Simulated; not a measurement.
Program: an electronic-structure code. Geometries: PBE0-D4/def2-TZVP. ΔE: electronic, gas phase. CCSD(T)/CBS adds triple-zeta CCSD(T) − MP2 to the extrapolated MP2 energy (def2 sets, frozen cores). DFT in def2-TZVPP. B3LYP here is the variant with VWN-RPA as its local correlation; programs differ in this. Elements past krypton have def2 core potentials. For Sn outer-core shells are correlated without core-valence functions, which leaves a few kJ/mol of doubt a bond. Each species was taken in one conformer, which may not be the lowest.

Reaction (redistribution): `C[S][Al]([OH])[SiH3]` + `[NH2][Sn][O][SiH3]` → `[NH2][Al]([OH])[SiH3]` + `C[S][Sn][O][SiH3]`

`C[S][Al]([OH])[SiH3]`:

Cartesian coordinates in Å:
```
C 0.372 1.738 1.286
S -1.011 0.633 1.716
Al -0.901 -0.859 0.133
O -2.039 -2.113 0.104
Si 0.807 -0.792 -1.614
H 0.999 1.862 2.167
H -0.024 2.706 0.984
H 0.984 1.337 0.477
H -2.748 -2.220 0.735
H 0.777 -2.014 -2.461
H 2.173 -0.670 -1.027
H 0.612 0.391 -2.500
```

`[NH2][Sn][O][SiH3]`:

Cartesian coordinates in Å:
```
N 0.247 -1.621 -1.245
Sn -1.215 -0.358 -1.803
O -0.951 0.903 -0.287
Si -0.070 1.187 1.047
H 0.828 -1.494 -0.428
H 0.494 -2.459 -1.748
H 0.968 0.133 1.269
H -0.939 1.217 2.255
H 0.638 2.493 0.941
```

`[NH2][Al]([OH])[SiH3]`:

Cartesian coordinates in Å:
```
N -0.433 2.015 0.016
Al 0.326 0.475 -0.382
O 1.582 0.530 -1.525
Si -0.422 -1.599 0.677
H -0.176 2.905 -0.381
H -1.186 2.125 0.674
H 2.067 -0.237 -1.820
H -0.897 -2.591 -0.331
H -1.542 -1.368 1.633
H 0.681 -2.256 1.437
```

`C[S][Sn][O][SiH3]`:

Z-matrix (Å, degrees):
```
C
S 1 1.814
H 1 1.090 2 108.5
H 1 1.089 2 110.7 3 120.7
H 1 1.089 2 108.5 3 -118.7
Sn 2 2.414 1 106.2 3 -120.6
O 6 1.993 2 95.9 1 0.0
Si 7 1.631 6 138.3 2 179.9
H 8 1.488 7 110.3 6 -119.9
H 8 1.488 7 110.3 6 120.1
H 8 1.493 7 111.3 6 0.0
```

| level | ΔE (kJ/mol) | difference from CCSD(T)/CBS |
| --- | --- | --- |
| PBE-D4 | -39.2 | -2.5 |
| PBE0-D4 | -38.1 | -1.4 |
| ωB97X-V | -32.6 | 4.1 |
| ωB97M-V | -34.7 | 2.0 |
| B2PLYP | -40.9 | -4.2 |
| PBE | -40.0 | -3.3 |
| r2SCAN | -40.1 | -3.4 |
| B3LYP | -44.0 | -7.3 |
| HF/def2-TZVPP | -37.5 | -0.8 |
| HF/CBS(def2) | -38.2 | -1.5 |
| CCSD(T)/CBS | -36.7 | 0 |

Largest T1 diagnostic among the species: 0.016.

CCSD(T)/CBS has its own doubt, a few kJ/mol and more with outer-core shells, so smaller differences from it don't rank the levels.

Wall times of runs on species here (9 to 12 atoms): PBE-D4/def2-TZVPP single point (4 runs), 2.4 to 6 s each on 2 to 4 threads, plus one NVIDIA H100 GPU for one of the runs; wB97X-V/def2-TZVPP single point (4 runs), 4.5 to 12 s each on 2 to 4 threads, plus one NVIDIA H100 GPU for one of the runs; PBE0-D4/def2-TZVP relaxation (4 runs), 25 to 90 s each on 2 to 4 threads, plus one NVIDIA H100 GPU for one of the runs; PBE0-D4/def2-TZVP vibrational analysis (2 runs), 1.8 to 2.8 min each on 2 to 4 threads. They ran on various AMD EPYC and Arm Neoverse processors. The hosts and some GPUs were shared, so the times are rough. The program was a development build.
